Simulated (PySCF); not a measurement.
Unknowns

PySCF 2.14 calculation with geometry: GFN2-xTB and shielding tensors at PBE0/pcSseg-1 (GIAO); equivalent nuclei averaged, gas phase, single conformer, relativity neglected.

δ = σ(ref) − σ, references computed at the same level: TMS for 1H (σref 31.72) and 13C (σref 186.93). Splittings of carbon signals by F and P are missing where no couplings were computed. Where no couplings were computed, multiplicities follow the n + 1 count of equivalent neighbours, and m marks all less simple cases (inequivalent or close neighbours, rings, F or P nearby). Shifts are as computed. Against solution values, carbons near 30 ppm lie about +3 ppm off and those near 130 ppm about +5 ppm. Of 1211 compounds with measured shifts, 218 miss one by over three times the rms of a fit or turn the order of signals round; such compounds aren't used in these exercises.

(1) C6H13P. 1H NMR (300 MHz, computed): δ 5.63 (m, 1H), 5.48 (m, 1H), 1.91 (m, 3H), 1.42 (m, 6H), 0.07 (m, 2H). 13C{1H} NMR (computed): δ 160.5 (C), 123.7 (CH2), 20.8 (CH3), 16.3 (CH3), 3.4 (CH2). What is it?

(2) C8H12P2. 1H NMR (500 MHz, computed): δ 9.34 (m, 1H), 8.24 (m, 1H), 3.41 (m, 1H), 3.36 (m, 3H), 1.41 (d, 6H). 13C{1H} NMR (computed): δ 221.7 (C), 191.6 (C), 163.6 (CH), 133.5 (CH), 43.1 (CH), 31.0 (CH3), 27.8 (CH3). Give a structure.

Results:

(1) `C=C(C)P(=C)(C)C`. 5 carbon signals for 6 carbons: some carbons are equivalent by symmetry or fast rotation. Carbon types of the structure: 1 × C, 2 × CH2, 3 × CH3, which accounts for all hydrogens. δC 160.5: fully substituted alkene carbon; an sp2 carbon of a C=C bond. δC 123.7: terminal =CH2 carbon; an sp2 carbon of a C=C bond. δH 5.63, 5.48: hydrogen on a terminal =CH2 carbon; olefinic region. δH 1.91: hydrogen on an allylic methyl carbon; allylic position.

The data come from this structure; uniqueness wasn't tested.

(2) `Cc1pccc(C(C)C)p1`. 7 carbon signals for 8 carbons: some carbons are equivalent by symmetry or fast rotation. Carbon types of the structure: 2 × C, 3 × CH, 3 × CH3, which accounts for all hydrogens. δC 221.7, 191.6: substituted aromatic carbon. δC 163.6, 133.5: aromatic CH. δC 31.0: methyl carbon on an aromatic ring; a saturated carbon with 1 carbon neighbour and no heteroatom attached. δH 9.34, 8.24: hydrogen on an aromatic CH; aromatic region.

The shifts were computed for this structure.

Of two timed runs behind this (PBE0/pcSseg-1 NMR shielding; inputs of 20 to 22 atoms), the shorter took 33 s of wall time and the longer 1.8 min, on one thread of Arm Neoverse N1 or Arm Neoverse V1. The hosts were shared with other jobs.
